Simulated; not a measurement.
Reaction (ligand exchange at a B–Se bond): `C[Se]B(F)F` + H₂Se → `FB(F)[SeH]` + `C[SeH]`

Isolated molecules relaxed with PBE0-D4/def2-TZVP; ΔE leaves out vibrations. CBS: MP2 limit from def2 TZ/QZ plus the TZ coupled-cluster correction, frozen cores. DFT in def2-TZVPP. For Se outer-core shells are correlated without core-valence functions, which leaves a few kJ/mol of doubt a bond. Scalar relativity is left out up to krypton. Each species was taken in one conformer, which may not be the lowest.

```csv
level,ΔE (kcal/mol)
BHLYP-D4,1.1
ωB97M-V,1.2
CAM-B3LYP,0.8
CCSD/CBS(def2),1.1
```

Task: What does CCSD(T)/CBS give? (Best estimate.)

Result: the program gave: +1.3 kcal/mol. The listed levels differ from it by -0.2, -0.1, -0.5, -0.2 kcal/mol.

Task: What do rigid-rotor, harmonic-oscillator terms from PBE0-D4/def2-TZVP frequencies (298.15 K, 1 bar) make of the CCSD(T)/CBS value? (Estimate.)

Result: Computed: ΔZPE = +0.8 kcal/mol, ΔH = +1.5 kcal/mol, ΔS = 4 J/(mol·K), ΔG = +1.2 kcal/mol.

Largest T1 diagnostic among the species: 0.012.

Leaving LDA and LC-ωPBE aside and taking each functional with its dispersion term where it has one, the values, not all of them listed here, spread over 0.5 kcal/mol, from B2PLYP to BLYP-D4. In def2-TZVPP, CCSD(T) changes the Hartree–Fock value by +0.8 kcal/mol (the triples alone add +0.2 kcal/mol) and MP2 changes it by +0.9 kcal/mol.

CCSD(T)/CBS has its own doubt, a few kJ/mol and more with outer-core shells, so smaller differences from it don't rank the levels.

Wall times of runs on species here (3 to 8 atoms): BLYP-D4/def2-TZVPP single point (4 runs), 0.5 to 1.6 s each; BHLYP-D4/def2-TZVPP single point (4 runs), 0.55 to 2.5 s each; wB97M-V/def2-TZVPP single point (4 runs), 1.8 to 9 s each; PBE0-D4/def2-TZVP vibrational analysis (4 runs), 4.5 s to 1.8 min each. They ran on 2 to 4 threads of AMD EPYC 7R13 or Arm Neoverse V1 (where recorded). Some hosts were shared, and the program was a development build.
